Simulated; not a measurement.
Cost and result up the ladder for Mo(CtBu)(OMe)3 (C8H18MoO3) (30 atoms). The state is a singlet with charge 0. Geometry: PBE-D4/def2-SVP.

```xyz
30

Mo    1.764   -0.302    0.129
C     0.045   -0.011    0.007
C    -1.425    0.239   -0.101
C    -2.055    0.184    1.309
C    -1.658    1.635   -0.724
C    -2.060   -0.847   -1.000
H    -1.889   -0.805    1.781
H    -3.150    0.361    1.251
H    -1.615    0.955    1.972
H    -2.745    1.844   -0.810
H    -1.212    1.698   -1.737
H    -1.200    2.429   -0.102
H    -1.905   -1.859   -0.573
H    -1.614   -0.835   -2.015
H    -3.153   -0.677   -1.099
O     2.386    1.018    1.331
C     1.822    2.078    2.060
H     2.279    3.044    1.747
H     2.021    1.943    3.147
H     0.721    2.142    1.907
O     2.408   -0.093   -1.636
C     1.858    0.222   -2.890
H     2.094   -0.581   -3.624
H     2.293    1.172   -3.273
H     0.751    0.337   -2.837
O     1.904   -2.067    0.791
C     1.015   -3.087    1.167
H     1.191   -3.377    2.227
H     1.176   -3.989    0.536
H    -0.047   -2.767    1.061
```

The program on 4 threads of Arm Neoverse V2 on a shared host. Times are rough, and most runs start from the orbitals of an earlier one. No level here is sound enough to serve as a yardstick. Binding counts from free atoms at the same level (Mo septet, C triplet, H doublet, O triplet; other spins of the atoms weren't run), without zero-point energy or a counterpoise term.

In the def2 sets Mo takes a core potential; there is no spin–orbit coupling. B3LYP takes the VWN-RPA correlation.

Run but left out: HF/STO-3G (restricted singlet, unstable in another Hartree–Fock run and untested here); MP2/def2-SVP (restricted singlet, unstable towards broken spin symmetry).

| level | functions | wall time | binding energy per atom (eV) | remarks |
| --- | --- | --- | --- | --- |
| PBE-D4/def2-SVP | 275 | 6 s | 4.34 | restricted SCF unstable in HF |
| PBE0-D4/def2-SVP | 275 | 11 s | 4.22 | restricted SCF unstable in HF |
| revPBE-D4/def2-TZVP | 489 | 12 s | 4.19 | restricted SCF unstable in HF |
| PBE-D4/def2-TZVP (with forces) | 489 | 14 s | 4.29 | restricted SCF unstable in HF |
| r2SCAN-D4/def2-TZVP | 489 | 22 s | 4.18 | restricted SCF unstable in HF |
| PBE0-D4/def2-TZVP | 489 | 25 s | 4.17 | restricted SCF unstable in HF |
| B3LYP-D4/def2-TZVP | 489 | 28 s | 4.18 | restricted SCF unstable in HF |
